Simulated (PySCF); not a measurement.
Computed with PBE-D3(BJ)/def2-TZVP // r2SCAN-D4/def2-SVP run with PySCF. Isolated molecules, 0 K electronic values unless said otherwise. One relaxed conformer stands for a flexible species; it need not be the lowest. 

Reference species: [W(NH2)6] (neutral, multiplicity 1).

| Item | Value |
|---|---|
| HOMO | -5.11 eV |
| coordination number | 6 |
| charge on the central atom (Mulliken) | 0.83 e |

Changed species: [W(NH2)2(CH3)4] (4 of 6 NH2 replaced by CH3; the reference has 0 of 6 NH2 replaced by CH3).

Task: Give the shifts of the HOMO, coordination number and charge on the central atom (Mulliken).

Result: the HOMO falls by 0.47 eV, to -5.58 eV; the coordination number stays essentially unchanged; the charge on the central atom (Mulliken) rises by 0.10 e, to 0.93 e.
